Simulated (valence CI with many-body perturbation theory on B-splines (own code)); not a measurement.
**Valence orbitals of Og77+**

Calculated by valence CI with perturbative core correlation (CI+MBPT): five valence electrons over a frozen Dirac-Fock core [Kr], radial functions for each j: 7 s, 7 p, 8 d, 6 f, 4 g, 1 h, with the one-electron correlation potential Σ1 (screened to all orders), the two-electron term Σ2, the three-electron term Σ3, Breit, model QED; selected single and double excitations, second order for the rest (own B-spline code, finite nucleus).

No measured spectrum was set against this ion. As an estimate, large intervals hold to a few tenths of a per cent, small ones and those within an open d or f shell to about a per cent. The list stops below the first excitations out of the core. Only levels of the ground parity were solved; by the run's estimate the other parity begins above the list, which can be wrong where configurations are misplaced. The start configuration was taken from a lighter ion of the sequence.

These are the spectroscopic orbitals of the CI (the correlating ones are not listed), shaped by the core and the other valence electrons. h is the expectation value of the core's Dirac-Fock operator, without the valence repulsion; Σ1 is computed up to l = 3 at one energy for each symmetry, that of its lowest orbital but kept below the first core excitation, so for empty shells it is not the orbital's own correlation shift; Breit and QED include the response of the core.

```tsv
Orbital	h (hartree)	Σ1 (cm⁻¹)	Breit (cm⁻¹)	QED (cm⁻¹)	⟨r⟩ (bohr)
5s1/2	-185.79	-14866	48355	30393	0.3395
6s1/2	-121.68	-5955	25071	16306	0.5188
7s1/2	-85.882	-3130	14431	9676	0.7371
5p1/2	-181.49	-16723	73140	8116	0.3362
6p1/2	-119.33	-6886	38924	4409	0.5178
7p1/2	-84.466	-3651	22121	2633	0.7384
5p3/2	-159.95	-10461	27623	8196	0.3850
6p3/2	-107.68	-4756	15483	4659	0.5760
7p3/2	-77.444	-2648	11403	2860	0.8071
4d3/2	-250.95	-27781	62932	-2392	0.2143
5d3/2	-153.56	-13596	28407	-664	0.3744
6d3/2	-104.13	-6444	15674	-304	0.5719
4d5/2	-243.06	-24296	40157	637	0.2230
5d5/2	-149.81	-13050	18757	652	0.3849
6d5/2	-102.05	-6102	10564	411	0.5845
4f5/2	-228.81	-50988	27434	-4207	0.1975
5f5/2	-143.45	-13462	12088	-1668	0.3651
4f7/2	-226.22	-39372	12819	-2424	0.2014
5f7/2	-142.18	-12136	5730	-856	0.3694
5g7/2	-137.38		1323	-869	0.3339
5g9/2	-136.84		-602	-481	0.3363
```

Among the shells of the start configuration 4d5, Σ1 is largest in size for 4d3/2, where it is 0.050 % of h.

Lowest root of each symmetry, sizes in configuration state functions:

| J | Parity | Roots | Reference | Variational | Second order | Change by selected CI (cm⁻¹) | Change by second order (cm⁻¹) |
| --- | --- | --- | --- | --- | --- | --- | --- |
| 1/2 | even | 1 | 77 | 12863 | 139389 | -13705 | -24 |
| 3/2 | even | 2 | 141 | 21789 | 259744 | -11978 | -22 |
| 5/2 | even | 4 | 183 | 25132 | 407137 | -12319 | -38 |
| 7/2 | even | 3 | 192 | 23896 | 457009 | -11724 | -79 |
| 9/2 | even | 1 | 181 | 22095 | 380767 | -12466 | -37 |
| 11/2 | even | 2 | 150 | 24134 | 402288 | -11761 | -37 |

Time and hardware: the calculation behind this took 1.9 min of wall time on one thread of Intel Xeon Platinum 8375C (Ice Lake). The host was shared with other jobs.
